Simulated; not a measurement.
Gas-phase electronic energies from the program, PBE0-D4/def2-TZVP geometries. CCSD(T)/CBS adds triple-zeta CCSD(T) − MP2 to the extrapolated MP2 energy (def2 sets, frozen cores). Functionals use def2-TZVPP. Elements past krypton have def2 core potentials. For Cd outer-core shells are correlated without core-valence functions, which leaves a few kJ/mol of doubt a bond. Each species was taken in one conformer, which may not be the lowest.

Consider the cleavage of the Si–Al bond: `C[S][Al]([OH])[SiH3]` + `[OH][Cd][OH]` → `[OH][Cd][O][SiH3]` + `C[S][AlH][OH]`.

Q: Is it downhill or uphill in electronic energy at CCSD(T)/CBS, and by how much? (Estimate.)

A: the program gave: Downhill: ΔE = -22.9 kcal/mol.

Q: What do these levels give: PBE-D4, PBE0-D4, r2SCAN, CCSD/def2-TZVPP, HF/def2-QZVPP, MP2/def2-QZVPP? (Estimate.)

A: The calculation gave: PBE-D4 -16.2, PBE0-D4 -19.0, r2SCAN -21.8, CCSD/def2-TZVPP -24.8, HF/def2-QZVPP -32.1, MP2/def2-QZVPP -25.3 kcal/mol.

Largest T1 diagnostic among the species: 0.017.

In def2-TZVPP, CCSD(T) changes the Hartree–Fock value by +8.0 kcal/mol (the triples alone add +1.0 kcal/mol) and MP2 changes it by +6.1 kcal/mol. From PBE to PBE0 (25 % exact exchange), in def2-TZVPP and without D4, ΔE moves by −2.9 kcal/mol.

Wall-clock times of runs on species here (5 to 12 atoms): PBE-D4/def2-TZVPP single point (4 runs), 0.5 to 4 s each; CCSD(T)/def2-TZVPP single point (4 runs), 11 s to 3.5 min each. They ran on 2 to 4 threads of various AMD EPYC and Arm Neoverse processors. The hosts were shared, and the program was a development build.
